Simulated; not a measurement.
The numbers below are computed, except where a source is named.
Species: Rg I. Configuration: [Rn] 5f14 6d10 7s1 (a chosen configuration; the ground configuration is not known). Code: a radial shooting solver on a logarithmic mesh with Libxc functionals. Model: scalar-relativistic Kohn-Sham, PBEsol, spin-polarised, spherical densities, finite nucleus; open shells are filled with parallel spins first (spin-orbit coupling, left out, can overturn this in heavy ions); Fermi nuclear charge, rms radius 6.05 fm (estimated from 0.836 A^(1/3) + 0.57 fm).

Unscreened Slater integrals over Kohn-Sham orbitals (eV). They are taken over the spin-up orbitals.

integral     value
F0(6d,6d)   13.269
F2(6d,6d)   6.8662
F4(6d,6d)   4.5322
F0(6d,7s)   10.821
G2(6d,7s)   3.9291
F0(6d,6p)   15.685
F2(6d,6p)   7.3929
G1(6d,6p)   8.1182
G3(6d,6p)   5.0870
F0(6d,5f)   16.981
F2(6d,5f)   4.7622
F4(6d,5f)   2.3177
G1(6d,5f)   1.5723
G3(6d,5f)   1.4088
G5(6d,5f)   1.1356
F0(7s,7s)   9.5970
F0(7s,6p)   11.819
G1(7s,6p)   1.2606
F0(7s,5f)   12.350
G3(7s,5f)  0.46650
F0(6p,6p)   20.411
F2(6p,6p)   11.167
F0(6p,5f)   23.972
F2(6p,5f)   9.6788
G2(6p,5f)   4.6668
G4(6p,5f)   3.7199
F0(5f,5f)   33.630
F2(5f,5f)   17.141
F4(5f,5f)   11.433
F6(5f,5f)   8.4988

Run time: the run behind this took 0.46 s (wall time) on one thread (processor not recorded).
